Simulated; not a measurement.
The numbers below are computed, except where a source is named.
Valence configurations of Pu (all share [Rn]). Level of theory: scalar-relativistic Kohn-Sham, BLYP, spin-polarised, spherical densities, point nucleus; open shells are filled with parallel spins first (spin-orbit coupling, left out, can overturn this in heavy ions) (a radial shooting solver on a logarithmic mesh with Libxc functionals). Energies are relative to 5f6 7s2; eigenvalues in eV for spin up.

| valence | E (eV) | moment (Bohr magnetons) | e(5f) | e(6d) | e(7p) | e(7s) |
|---|---|---|---|---|---|---|
| 5f6 7s2 | 0.000 | 6 | -2.627 | - | - | -3.863 |
| 5f6 7s1 7p1 | 2.477 | 8 | -4.053 | - | -1.686 | -5.001 |
| 5f5 7s2 7p1 | 4.091 | 6 | -8.404 | - | -1.922 | -5.747 |
| 5f5.5 7s2 7p0.5 | 1.447 | 6 | -5.449 | - | -1.435 | -4.832 |
| 5f6 7p2 | 5.888 | 8 | -5.401 | - | -2.247 | - |
| 5f5 6d1 7s2 | 2.378 | 6 | -5.836 | -2.359 | - | -4.438 |
| 5f6.5 7s1.5 | 0.734 | 7 | -0.911 | - | - | -3.549 |
| 5f5 6d1 7s1 7p1 | 5.027 | 8 | -7.187 | -3.560 | -1.836 | -5.527 |
| 5f4 6d1 7s2 7p1 | 9.691 | 6 | -11.902 | -5.119 | -2.049 | -6.243 |

NIST lists [Rn] 5f6 7s2 as the ground configuration; this level of theory agrees among the configurations tried. The energies are those of spherical high-spin densities, not of single terms. No valid solution was reached for [Rn] 5f8.

Timing: 10 timed runs behind this (1 unconverged or failed) lasted 0.5 to 5 s of wall time each (median 0.52 s), on one thread (processor not recorded).
